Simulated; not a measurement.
The numbers below are computed, except where a source is named.
Np90+, configuration [He] 2s1 (the NIST ground configuration). Code: a radial shooting solver on a logarithmic mesh with Libxc functionals. Model: scalar-relativistic Kohn-Sham, SCAN, spin-polarised, spherical densities, finite nucleus; open shells are filled with parallel spins first (spin-orbit coupling, left out, can overturn this in heavy ions); meta-GGA in the generalised Kohn-Sham scheme; Fermi nuclear charge, rms radius 5.7436 fm.

Normalised radial functions P(r) = r R(r), r in bohr:

```
   r/bohr * 1s down (the largest magnitude, 7.58, reaches the edge; | marks zero)
0.0007122 |                 *
0.0008561 |                    *
 0.001029 |                      *
 0.001237 |                         *
 0.001499 |                            *
 0.001802 |                                *
 0.002165 |                                   *
 0.002603 |                                       *
 0.003129 |                                          *
 0.003791 |                                              *
 0.004557 |                                                 *
 0.005477 |                                                    *
 0.006584 |                                                     *
 0.007914 |                                                      *
 0.009589 |                                                     *
  0.01153 |                                                   *
  0.01385 |                                               *
  0.01665 |                                         *
  0.02018 |                                  *
  0.02426 |                           *
  0.02916 |                   *
  0.03505 |            *
  0.04212 |       *
  0.05104 |   *
  0.06135 | *
  0.07375 |*
  0.08864 *
   0.1066 *
   0.1291 *
   0.1552 *
   0.1865 *
```

1s down: eigenvalue -132258 eV, 0 radial nodes, <r> = 0.0134 bohr, 90 % of the charge inside 0.0248 bohr.

Cost: the calculation behind this took 0.1 s of wall time on one thread (processor not recorded).
